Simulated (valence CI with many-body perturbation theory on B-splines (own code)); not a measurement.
# E1 line list for Ds XCVII

Method: configuration interaction combined with many-body perturbation theory (CI+MBPT): four valence electrons over a frozen Dirac-Fock core [Ne], a basis of 11 s, 11 p, 10 d, 8 f, 5 g, 2 h functions for each j, with the one-electron correlation potential Σ1 (screened to all orders), the two-electron term Σ2, the three-electron term Σ3, Breit, model QED; selected single and double excitations, second order for the rest, scaled by the run's own slope (own B-spline code, finite nucleus).

The last digits are not significant, and no measured levels were compared; by estimate large intervals hold to a few tenths of a per cent, small ones and those within an open d or f shell to about a per cent. Among the levels kept, up to 720 cm⁻¹ of a level comes from second order outside the variational space, and about a tenth of that is noise between levels of different J, which matters for small intervals.

Lines 151 to 200 of 530 in falling wavelength, among levels below 9559.8 eV, chosen from the strongest by gf and those to the six lowest levels. Wavelengths and rates use the calculated energies. Electric multipoles are in the length gauge, E1 and E2 with the static RPA response of the core. Weak lines are less certain than strong ones. Lines between different terms over intervals too small for the method are left out, as are lines whose strength nearly cancels. The highest levels of a list are the least certain.

Levels are named by their leading jj configuration (3d3/2^4 stands for four electrons in 3d with j = 3/2), which in mixed levels can hold well under half, so a name can repeat and another be missing. Letters in brackets count levels of one name in rising energy.

```csv
λ vac (nm),Upper,Lower,A (s⁻¹),log gf,Branch %
1.347,(3s^2 3d5/2^2) J=4,(3s^2 3p3/2 3d5/2) J=4,1.59e+12,-0.41,27.4
1.346,(3s 3p1/2 3d5/2^2) J=2 [a],(3s 3p1/2 3p3/2 3d5/2) J=2 [a],3.56e+12,-0.31,57.1
1.345,(3s 3p1/2 3d5/2^2) J=5,(3s 3p1/2 3p3/2 3d5/2) J=5,1.45e+12,-0.36,28.3
1.345,(3s 3p3/2^2 3d5/2) J=3 [c],(3s 3p3/2^3) J=2,3.85e+12,-0.14,2.0
1.338,(3p1/2^2 3d5/2^2) J=4,(3s 3p1/2 3d3/2 3d5/2) J=4 [a],6.34e+11,-0.81,11.9
1.338,(3s 3p3/2^2 3d5/2) J=2 [b],(3s 3p3/2^3) J=2,7.37e+11,-1.00,0.6
1.337,(3s 3p1/2 3d5/2^2) J=1 [a],(3s 3p1/2 3p3/2 3d5/2) J=1 [a],1.52e+12,-0.91,19.4
1.337,(3p1/2^2 3d3/2 3d5/2) J=3,(3s 3p1/2 3d3/2^2) J=2 [a],6.59e+11,-0.91,22.1
1.336,(3s 3p1/2 3d3/2 3d5/2) J=4 [d],(3s 3p1/2 3p3/2 3d3/2) J=3 [b],8.62e+11,-0.68,0.4
1.336,(3s 3p1/2^2 3d5/2) J=2,(3s 3p1/2^2 3p3/2) J=2,3.70e+11,-1.31,12.7
1.333,(3s 3p1/2 3d5/2^2) J=4 [a],(3s 3p1/2 3p3/2 3d5/2) J=4 [a],1.55e+12,-0.43,25.6
0.5266,(3s^2 3p3/2^2) J=2,(3s^2 3p1/2 3d3/2) J=2,1.73e+10,-3.44,4.1
0.5255,(3s^2 3p3/2^2) J=2,(3s 3p1/2^2 3p3/2) J=1,1.49e+11,-2.51,35.7
0.5181,(3s^2 3p3/2^2) J=0,(3s 3p1/2^2 3p3/2) J=1,1.41e+11,-3.25,41.1
0.5180,(3s^2 3p3/2^2) J=2,(3s 3p1/2^2 3p3/2) J=2,5.09e+10,-2.99,12.2
0.4224,(3s 3p3/2 3d3/2^2) J=3 [a],(3s 3p1/2 3p3/2 3d3/2) J=2 [f],7.79e+12,-0.84,4.9
0.4200,(3s 3p3/2^2 3d5/2) J=4 [a],(3s^2 3p3/2 3d5/2) J=3,1.75e+13,-0.38,40.6
0.4194,(3p1/2 3p3/2 3d3/2^2) J=3,(3s 3p1/2 3d3/2^2) J=2 [b],7.05e+12,-0.89,5.0
0.4173,(3s 3p3/2^2 3d3/2) J=3 [a],(3s^2 3p3/2 3d3/2) J=2,2.50e+13,-0.34,19.5
0.4172,(3s 3p3/2^2 3d5/2) J=0,(3s^2 3p3/2 3d5/2) J=1,3.83e+13,-1.00,91.1
0.4166,(3s 3p1/2 3p3/2 3d3/2) J=2 [a],(3s^2 3p1/2 3d3/2) J=2,2.45e+12,-1.50,54.4
0.4159,(3s 3p1/2 3p3/2^2) J=2 [a],(3s^2 3p1/2 3p3/2) J=2,2.87e+11,-2.43,1.2
0.4159,(3s 3p1/2 3p3/2 3d3/2) J=2 [a],(3s 3p1/2^2 3p3/2) J=1,1.70e+12,-1.66,37.8
0.4157,(3s 3p3/2 3d3/2^2) J=2 [a],(3s 3p1/2 3p3/2 3d3/2) J=1 [d],2.35e+13,-0.52,12.3
0.4155,(3s 3p1/2 3p3/2 3d5/2) J=2 [a],(3s^2 3p1/2 3d5/2) J=2,1.34e+13,-0.76,82.6
0.4150,(3s 3p1/2 3p3/2 3d3/2) J=1 [a],(3s^2 3p1/2 3d3/2) J=2,1.37e+12,-1.98,39.1
0.4149,(3s 3p3/2^2 3d3/2) J=2 [b],(3s^2 3p3/2 3d3/2) J=1,2.26e+13,-0.54,11.1
0.4148,(3s 3p1/2 3p3/2 3d3/2) J=0,(3s 3p1/2^2 3p3/2) J=1,7.96e+11,-2.69,85.8
0.4142,(3s 3p1/2 3p3/2^2) J=2 [a],(3s^2 3p1/2 3p3/2) J=1,2.39e+13,-0.51,98.2
0.4142,(3s 3p3/2^2 3d5/2) J=5,(3s^2 3p3/2 3d5/2) J=4,3.57e+13,0.00,99.2
0.4138,(3s 3p1/2 3p3/2 3d3/2) J=2 [d],(3s^2 3p1/2 3d3/2) J=1,1.49e+13,-0.72,7.3
0.4137,(3s 3p1/2 3p3/2 3d3/2) J=3 [a],(3s^2 3p1/2 3d3/2) J=2,1.68e+12,-1.52,41.1
0.4133,(3s 3p3/2^2 3d5/2) J=4 [a],(3s^2 3p3/2 3d5/2) J=4,2.49e+13,-0.24,57.8
0.4132,(3p1/2 3p3/2^2 3d3/2) J=1 [a],(3s 3p1/2 3p3/2 3d3/2) J=1 [b],4.20e+13,-0.49,25.7
0.4132,(3s 3p3/2 3d3/2^2) J=3 [a],(3s 3p1/2 3p3/2 3d3/2) J=2 [e],4.49e+13,-0.09,28.1
0.4130,(3p1/2 3p3/2^2 3d3/2) J=3,(3s 3p1/2 3p3/2 3d3/2) J=2 [d],7.99e+12,-0.84,4.2
0.4128,(3p1/2 3p3/2^2 3d3/2) J=0,(3s 3p1/2 3p3/2 3d3/2) J=1 [c],8.66e+13,-0.65,57.3
0.4128,(3s 3p3/2^2 3d3/2) J=4,(3s^2 3p3/2 3d3/2) J=3,6.26e+13,0.16,49.4
0.4117,(3s 3p1/2 3p3/2 3d5/2) J=3 [b],(3s^2 3p1/2 3d5/2) J=3,1.24e+13,-0.66,80.0
0.4117,(3s 3p3/2^2 3d3/2) J=1 [a],(3s 3p1/2 3p3/2^2) J=1 [b],4.13e+13,-0.50,35.6
0.4114,(3p1/2 3p3/2^2 3d3/2) J=3,(3s 3p1/2 3p3/2 3d3/2) J=3 [c],6.83e+12,-0.92,3.6
0.4114,(3p1/2 3p3/2^2 3d3/2) J=4,(3s 3p1/2 3p3/2 3d3/2) J=3 [c],1.22e+13,-0.56,7.5
0.4113,(3p1/2 3p3/2 3d3/2^2) J=2 [b],(3s 3p1/2 3d3/2^2) J=1 [b],3.33e+13,-0.37,21.3
0.4113,(3s 3p1/2 3p3/2^2) J=3,(3s^2 3p1/2 3p3/2) J=2,1.66e+13,-0.53,98.9
0.4112,(3s 3p1/2 3p3/2 3d3/2) J=2 [a],(3s 3p1/2^2 3p3/2) J=2,1.32e+11,-2.78,2.9
0.4106,(3s 3p1/2 3p3/2 3d5/2) J=4 [b],(3s^2 3p1/2 3d5/2) J=3,8.28e+12,-0.73,80.2
0.4106,(3p1/2 3p3/2^2 3d3/2) J=2 [a],(3s 3p1/2 3p3/2 3d3/2) J=2 [c],3.03e+13,-0.42,21.5
0.4104,(3p1/2 3p3/2 3d3/2^2) J=3,(3p1/2^2 3p3/2 3d3/2) J=3,8.41e+12,-0.83,6.0
0.4102,(3p1/2 3p3/2^2 3d3/2) J=1 [b],(3s^2 3d3/2^2) J=0 [a],5.02e+13,-0.42,21.7
0.4099,(3s 3p3/2 3d3/2^2) J=2 [a],(3s 3p1/2 3p3/2 3d3/2) J=2 [d],7.71e+12,-1.01,4.0
```

How does gf follow from A for the line at 0.4137 nm?

gf = 1.4992 × (2J+1)_upper × A / σ², with σ = 24171889 cm⁻¹ and 2J+1 = 7: gf = 0.0302.

Run time: the run behind this took 84 s of wall time on one thread of Intel Xeon 6975P-C (Granite Rapids). The host was shared with other jobs.
